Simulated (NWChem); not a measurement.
|  | SMILES | formula | geometry optimised at |
|---|---|---|---|
| A | COB(F)C=O | C2H4BFO2 | B3LYP/6-31G* (spherical d) |
| B | C(=O)=NBC | C2H4BNO | B3LYP/6-31G* (spherical d) |
| C | OB1C=NC1 | C2H4BNO | B3LYP/6-31G* (spherical d) |
| D | C#CB(N)O | C2H4BNO | B3LYP/6-31G* (spherical d) |

**Question.** Rank by dipole moment, lowest first, as NWChem gives it at PBE/def2-TZVP. Flexible species stand in one conformer each, which need not be the lowest.

**Answer.** D (0.76 D), A (1.02 D), B (1.72 D), C (2.59 D)
